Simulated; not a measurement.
Reactions of `CN1BC1[SiH3]`.

Isolated molecules relaxed with PBE0-D4/def2-TZVP; ΔE leaves out vibrations. CBS: MP2 limit from def2 TZ/QZ plus the TZ coupled-cluster correction, frozen cores. This one scheme is used for every species. Functionals use def2-TZVPP. Elements past krypton have def2 core potentials. For Br, Ga, In outer-core shells are correlated without core-valence functions, which leaves a few kJ/mol of doubt a bond. Scalar relativity is left out up to krypton. Each species was taken in one conformer, which may not be the lowest.

```
                                                                        reaction  PBE-D4 (kJ/mol)  PBE0-D4 (kJ/mol)
                 `CN1BC1[SiH3]` + `O[SiH](O)Br` → `O[SiH](Br)O[SiH3]` + `CN1BC1`              -91               -98
                                         `CN1BC1[SiH3]` + H–F → `CN1BC1F` + SiH₄               39                43
                                           `CN1BC1[SiH3]` + H₂ → `CN1BC1` + SiH₄              -21               -25
                                                  `CN1BC1[SiH3]` → `C=NBC[SiH3]`             -116              -110
                                                `CN1BC1[SiH3]` → `C=C([SiH3])BN`             -153              -155
                                                  `CN1BC1[SiH3]` → `CN1B[SiH]1C`             -126              -128
`CN1BC1[SiH3]` + `[CH3][In]([NH2])[OH]` → `[CH3][In]([NH2])[O][SiH3]` + `CN1BC1`              -99              -107
        `CN1BC1[SiH3]` + `O=C[SiH2][SiH3]` → `O=C[SiH]([SiH3])[SiH3]` + `CN1BC1`              -26               -25
    `CN1BC1[SiH3]` + `[OH][Ga]([OH])[OH]` → `C[O][Ga]([OH])[OH]` + `[SiH3]C1BN1`               53                52
                                                `CN1BC1[SiH3]` → `C=CB(N)[SiH3]`             -138              -137
```

(1) Give the CCSD(T)/CBS values in the same order. (An estimate is asked.)

Largest T1 diagnostic: 0.016, for `O=C[SiH]([SiH3])[SiH3]`.

## Answers

(1) The calculation gave: -108, 52, -23, -118, -174, -130, -115, -15, 52, -150 kJ/mol.

Wall times of runs on species here (2 to 13 atoms): PBE-D4/def2-TZVPP single point (19 runs), 0.1 to 9 s each on 2 to 4 threads, plus one NVIDIA H100 GPU for one of the runs; PBE0-D4/def2-TZVP vibrational analysis (15 runs), 0.15 s to 9.2 min each on 2 to 4 threads, plus one NVIDIA H100 GPU for one of the runs. They ran on various AMD EPYC, Arm Neoverse and Intel Xeon processors (where recorded). Some hosts and some GPUs were shared, and the program was a development build.
